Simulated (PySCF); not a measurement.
## Structure from NMR data

The spectra below were simulated for a compound C5H11NO.

$^{1}$H NMR (300 MHz, computed): δ 3.80 (m, 4H), 2.25 (s, 3H), 2.12 (m, 4H).

$^{13}$C{$^{1}$H} NMR (computed): δ 71.1, 58.7, 48.8.

Method: geometry from GFN2-xTB, shieldings: GIAO PBE0/pcSseg-1, in PySCF (one computed conformer, one averaged value for each set of equivalent atoms, isolated molecule, non-relativistic).

Shifts are taken against calculated references (same method and geometry level): TMS for $^{1}$H (σref 31.72) and $^{13}$C (σref 186.93).

Task: What is the structure?

Result: 
The formula gives 1 degree of unsaturation (1 ring in the answer). 3 carbon signals for 5 carbons: some carbons are equivalent by symmetry or fast rotation. Carbon types of the structure: 4 × CH2, 1 × CH3, which accounts for all hydrogens. δC 71.1: sp3 CH2 bonded to O; pulled downfield by the heteroatom. δC 58.7: sp3 CH2 bonded to N; deshielded by the electronegative neighbour. δC 48.8: methyl carbon bonded to N; pulled downfield by the heteroatom. δH 3.80: hydrogen on an sp3 CH2 bonded to O; its carbon carries O, which withdraws density. δH 2.25: hydrogen on a methyl carbon bonded to N; its carbon carries N, which withdraws density. δH 2.12: hydrogen on an sp3 CH2 bonded to N; its carbon carries N, an electronegative neighbour.

These data were computed for SMILES CN1CCOCC1.

The data come from this structure; uniqueness wasn't tested.

Shifts are as computed. Against solution values, carbons near 30 ppm lie about +3 ppm off and those near 130 ppm about +5 ppm. Of 1211 compounds with measured shifts, 218 miss one by over three times the rms of a fit or turn the order of signals round; such compounds aren't used in these exercises. No couplings were computed; multiplicities are counted from neighbouring protons, with m where these are inequivalent, close in shift, in a saturated or five-membered ring or joined by F or P, and br s for small geminal =CH2 splittings.

The PBE0/pcSseg-1 NMR shielding run behind this (18 atoms in its input) took 26 s of wall time on one thread (processor not recorded).
